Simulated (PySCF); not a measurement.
C4H6OS, SMILES C[C@@H]1OC(=C)S1. Atoms are numbered in the order given.

```xyz
12

C      2.2808    -0.5804     0.4976
C      1.0503    -0.2275     0.1297
O      0.1921    -0.9100    -0.6925
C     -0.9014     0.0172    -0.6858
C     -2.1803    -0.5919    -0.1755
S     -0.0043     1.1750     0.4686
H      2.8618     0.0578     1.1623
H      2.7095    -1.5147     0.1317
H     -1.0222     0.4712    -1.6831
H     -2.0337    -1.0138     0.8289
H     -2.5034    -1.3941    -0.8592
H     -2.9756     0.1684    -0.1337
```

Geometry: B3LYP-D3(BJ)/def2-SVP. The structure was generated by enumeration; whether it is a known compound was not checked.

These are CAM-B3LYP/def2-TZVP in PySCF values and carry that method's errors.

ESP charges are fitted to the potential on shells at 1.4 to 2.0 van der Waals radii. Atomic charges (e):

| atom | meta-Löwdin | Löwdin | ESP fit | IAO |
|---|---|---|---|---|
| C1 | -0.38 | -0.28 | -0.86 | -0.43 |
| C2 | 0.16 | -0.50 | 0.41 | 0.14 |
| O3 | -0.35 | 0.23 | -0.34 | -0.37 |
| C4 | 0.11 | -0.45 | 0.41 | [?] |
| C5 | -0.34 | -0.31 | -0.44 | [?] |
| S6 | 0.04 | 0.53 | -0.20 | [?] |
| H7 | 0.13 | 0.13 | 0.31 | [?] |
| H8 | 0.13 | 0.13 | 0.29 | [?] |
| H9 | 0.12 | 0.13 | 0.02 | 0.15 |
| H10 | 0.13 | 0.13 | 0.13 | 0.16 |
| H11 | 0.12 | 0.13 | 0.13 | 0.15 |
| H12 | 0.12 | 0.13 | 0.13 | 0.15 |

### Question
What belongs in the gaps? (An estimate is asked for; the answer gives what the named calculation found.)

### Answer

- C4, IAO: 0.06
- C5, IAO: -0.42
- S6, IAO: 0.08
- H7, IAO: 0.16
- H8, IAO: 0.16

Computed Mayer and Wiberg (Löwdin basis) orders of the bonds:
```csv
bond,Mayer,Wiberg
C1–C2,1.79,2.14
C2–O3,1.08,1.54
O3–C4,0.94,1.36
C4–C5,0.97,1.33
C2–S6,1.16,1.40
C4–S6,1.03,1.26
C1–H7,0.96,0.88
C1–H8,0.96,0.88
C4–H9,0.95,0.86
C5–H10,0.96,0.90
C5–H11,0.96,0.89
C5–H12,0.96,0.89
```
